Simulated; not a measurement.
Total energies of diphenyliodonium bromide, `[Br-].c1ccc([I+]c2ccccc2)cc1` from the program at PBE-D4/def2-SVP, gas phase (1 Eh = 27.2114 eV = 2625.5 kJ/mol). The reference geometry is relaxed at PBE-D4/def2-SVP.

Cartesian coordinates in Å:
```
Br -0.0432 2.0099 -1.3941
C 3.7137 1.9243 2.6513
C 3.6637 0.5360 2.4602
C 2.5793 -0.0432 1.7722
C 1.5711 0.8025 1.3059
I -0.2059 -0.3001 0.5096
C -1.6707 -0.9655 -1.0537
C -1.6966 -2.3528 -1.2069
C -2.6967 -2.9085 -2.0287
C -3.6223 -2.0735 -2.6713
C -3.5574 -0.6799 -2.5008
C -2.5639 -0.1068 -1.6871
C 1.5949 2.1857 1.4689
C 2.6837 2.7451 2.1601
H 4.5673 2.3743 3.1807
H 4.4764 -0.1086 2.8294
H 2.5366 -1.1327 1.6141
H -0.9643 -3.0036 -0.7020
H -2.7345 -3.9995 -2.1718
H -4.3967 -2.5106 -3.3196
H -4.2854 -0.0248 -3.0040
H -2.4702 0.9838 -1.5657
H 0.7990 2.8136 1.0407
H 2.7222 3.8348 2.3129
```

| state | geometry | energy (Eh) |
| --- | --- | --- |
| charge 0 singlet | reference | -3333.45198 |
| charge 1 doublet | reference | -3333.16512 |
| charge -1 doublet | reference | -3333.52294 |
| charge -1 doublet | relaxed at PBE-D4/def2-SVP | -3333.54763 |
| free Br atom (doublet) | – | -2573.40726 |
| free C atom (triplet) | – | -37.75124 |
| free I atom (doublet) | – | -297.65577 |
| free H atom (doublet) | – | -0.49863 |

In the def2 sets I takes a core potential; there is no spin–orbit coupling.

Question: Work out the vertical ionisation energy to the doublet.

Answer: E(charge 1 doublet) − E(charge 0 singlet) = -3333.16512 − (-3333.45198) = 0.28686 Eh = 7.81 eV. For comparison, −ε of the highest occupied level is 5.40 eV at this level, 2.41 eV less.

Question: Work out the vertical electron affinity, to the doublet.

Answer: E(charge 0 singlet) − E(charge -1 doublet) = -3333.45198 − (-3333.52294) = 0.07096 Eh = 1.93 eV. The basis lacks diffuse functions, which makes affinities too small.

Question: Give the fundamental gap IE − EA, the Mulliken electronegativity (IE + EA)/2 and the hardness (IE − EA)/2.

Answer: From the values in Eh: IE − EA = 0.28686 − 0.07096 = 0.21590 Eh = 5.87 eV; (IE + EA)/2 = 4.87 eV; (IE − EA)/2 = 2.94 eV. The HOMO–LUMO gap of the same run is 1.27 eV, 4.60 eV smaller than the fundamental gap.

Question: How much does the charge -1 doublet relax, and what is the adiabatic electron affinity?

Answer: Relaxation: -3333.52294 − (-3333.54763) = 0.02469 Eh = 0.67 eV. Adiabatic electron affinity: 0.09565 Eh = 2.60 eV, without zero-point energy. Bonds change on the way (1 lost, 0 formed), so the relaxed form is another species. 

Question: What is the binding energy per atom against free atoms?

Answer: Atoms: 1 × (-2573.40726) + 12 × (-37.75124) + 1 × (-297.65577) + 10 × (-0.49863) = -3329.06421 Eh. Binding: -3329.06421 − (-3333.45198) = 4.38777 Eh = 119.40 eV, or 4.97 eV for each of 24 atoms (no zero-point energy, no counterpoise term).

At PBE-D4/def2-SVP the gap within one spin of the charge 1 doublet nearly closes, so an electron or hole may be smeared out by delocalisation error. At PBE-D4/def2-SVP the highest occupied level of the charge -1 doublet lies above zero (up to 0.36 eV). By energy differences its removal costs 1.93 eV (vertical, to the charge 0 singlet, at PBE-D4/def2-SVP); self-interaction error and the lack of diffuse functions both raise the level.

Run times: 4 timed runs behind this (PBE-D4/def2-SVP single point; inputs of 24 atoms) needed 7 to 47 s of wall time each, on 4 threads of Arm Neoverse V1. Launch command: `dft run in.yaml --threads 4 --pin off --events-out ev --progress --plain --max-ram 6963MiB`. The hosts were shared with other jobs. The program was a development build.
